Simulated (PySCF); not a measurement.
**From orbital energies to the Hartree-Fock energy**

System: CaF (SMILES [F][Ca+]), charge +1, singlet, at a GFN2-xTB geometry (such geometries of metal compounds can be far from the true shape). Level: HF/def2-SVP run with PySCF. Sums are taken with unrounded values, so a last digit can differ.

Occupied orbital energies (Eh, each doubly occupied): -149.59387, -26.33335, -17.05277, -13.86604, -13.86604, -13.86563, -2.47389, -1.63546, -1.57902, -1.57902, -1.50819, -0.70940, -0.69522, -0.69522. One-electron energy -1157.31123 Eh, nuclear repulsion 48.21929 Eh.

Problem. Work out the total energy, and say why twice the sum of orbital energies isn't the electronic energy.

Solution. Twice the sum of the occupied levels is -490.90622 Eh. It holds the one-electron energy once and the electron-electron energy twice, since each pair is counted from both sides: 2Σε = E1 + 2 E2. So E2 = (-490.90622 - (-1157.31123))/2 = 333.20250 Eh, and E = E1 + E2 + E_nuc = -775.88944 Eh. PySCF's converged energy is -775.88944 Eh.
